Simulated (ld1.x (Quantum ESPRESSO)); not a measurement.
**silicon (Si): ultrasoft pseudisation with PBE, scalar-relativistic reference atom.**

ld1.x (Quantum ESPRESSO) 7.5 was run on this input:

```
&input
   title='Si', zed=14., rel=1, dft='PBE', iswitch=3,
   config='[Ne] 3s2 3p1',
   nld=2, rlderiv=2.20, eminld=-3.0, emaxld=5.0, deld=0.02
 /
 &inputp
   pseudotype=3, tm=.true., lloc=-1, rcloc=1.95,
   nlcc=.false.,
   which_augfun='PSQ', rmatch_augfun=1.05,
   file_pseudopw='Si.UPF', file_wfcaegen='ae.wfc', file_wfcncgen='nc.wfc', file_beta='beta', file_chi='chi', file_wfcusgen='us.wfc'
 /
4
3S  1  0   2.00   0.00  1.10  1.45  0.0
3S  1  0   0.00  -0.55  1.10  1.45  0.0
3P  2  1   1.00   0.00  1.60  2.00  0.0
3P  2  1   0.00  -0.55  1.60  2.00  0.0
 &test
   configts(1)='3s2 3p1'
 /
```

Command:

```bash
ld1.x < Si.in > Si.out
```

Resulting log (shortened: banner, matrices, multipoles, cross overlaps and the repeated all-electron block are left out):

```
Program LD1 v.7.5
     --------------------------- All-electron run ----------------------------

     Si
     scalar relativistic calculation

     atomic number is 14.00
     dft =PBE   lsd =0 sic =0 latt =0  beta=0.20 tr2=1.0E-14
     Exchange-correlation= PBE
                           (   1   4   3   4   0   0   0)
     mesh =1141 r(mesh) = 100.57892 a.u. xmin = -7.00 dx = 0.01250
     1 Ry =  13.60569312 eV, c = 137.03599908

     n l     nl                  e(Ry)          e(Ha)          e(eV)
     1 0     1S 1( 2.00)      -131.9758       -65.9879     -1795.6218
     2 0     2S 1( 2.00)       -10.9514        -5.4757      -149.0015
     2 1     2P 1( 6.00)        -7.7229        -3.8615      -105.0759
     3 0     3S 1( 2.00)        -1.3990        -0.6995       -19.0343
     3 1     3P 1( 1.00)        -0.8567        -0.4283       -11.6559

     final scf error:  3.2E-15 reached in  28 iterations

     Etot =    -579.105988 Ry,    -289.552994 Ha,   -7879.138356 eV

     Ekin =     580.576913 Ry,     290.288457 Ha,    7899.151317 eV
     Encl =   -1373.972138 Ry,    -686.986069 Ha,  -18693.843272 eV
     Eh   =     255.124181 Ry,     127.562090 Ha,    3471.141310 eV
     Exc  =     -40.834944 Ry,     -20.417472 Ha,    -555.587712 eV

     normalization and overlap integrals

     s(1S/1S) =  1.000000  <r> =   0.1113  <r2> =    0.0167  r(max) =   0.0723
     s(2S/2S) =  1.000000  <r> =   0.5677  <r2> =    0.3853  r(max) =   0.4543
     s(2P/2P) =  1.000000  <r> =   0.5372  <r2> =    0.3642  r(max) =   0.3861
     s(3S/3S) =  1.000000  <r> =   2.0573  <r2> =    4.8819  r(max) =   1.7523
     s(3P/3P) =  1.000000  <r> =   2.4582  <r2> =    7.0824  r(max) =   2.0359

     ------------------------ End of All-electron run ------------------------

     --------------------- Generating US pseudopotential ---------------------

      Generating local potential from pseudized AE potential:
      Matching radius rcloc =   1.9500

      Local pseudo, rcloc= 1.937 Estimated cut-off energy=     6.18 Ry
      Wfc-us  3S rcutus= 1.435  Estimated cut-off energy=    20.07 Ry
      Wfc-us  3S rcutus= 1.435  Estimated cut-off energy=    21.09 Ry
      Wfc-us  3P rcutus= 1.986  Estimated cut-off energy=    18.91 Ry
      Wfc-us  3P rcutus= 1.986  Estimated cut-off energy=    19.44 Ry

     Q pseudized with Bessel functions
     Expected ecutrho=     212.3627 due to l1=  1   l2=  1

     ------------------- End of pseudopotential generation -------------------

     Computing logarithmic derivative in   2.20828
     Computing logarithmic derivative in   2.20828
     Computing the partial wave expansion
     R is outside the sphere for l=    0 j= 0.00
     R is outside the sphere for l=    0 j= 0.00
     R is outside the sphere for l=    1 j= 0.00
     R is outside the sphere for l=    1 j= 0.00

     ---------------------- Testing the pseudopotential ----------------------

     Si
     scalar relativistic calculation

     atomic number is 14.00   valence charge is  4.00
     dft =PBE   lsd =0 sic =0 latt =0  beta=0.20 tr2=1.0E-14
     mesh =1141 r(mesh) = 100.57892 xmin = -7.00 dx = 0.01250

     n l     nl             e AE (Ry)        e PS (Ry)    De AE-PS (Ry)
     1 0     3S   1( 2.00)       -1.39899       -1.39900        0.00000
     2 1     3P   1( 1.00)       -0.85670       -0.85670        0.00000

     eps = 2.8E-16  iter =  4

     Etot =    -579.105988 Ry,    -289.552994 Ha,   -7879.138356 eV
     Etotps =    -6.919410 Ry,      -3.459705 Ha,     -94.143375 eV

     Ekin =       2.284996 Ry,       1.142498 Ha,      31.088960 eV
     Encl =     -12.452882 Ry,      -6.226441 Ha,    -169.430086 eV
     Ehrt =       3.716134 Ry,       1.858067 Ha,      50.560575 eV
     Ecxc =      -1.577253 Ry,      -0.788626 Ha,     -21.459615 eV
     Epseu=       1.109594 Ry,       0.554797 Ha,      15.096791 eV

     ---------------------- End of pseudopotential test ----------------------
```

Note: ghost state, extra bound levels that the all-electron valence spectrum of the same l lacks: s at -51.9 eV. A true bound ghost makes a file unfit for plane-wave use.

Generation and configuration tests took about 0.94 s on one core of a shared server CPU.
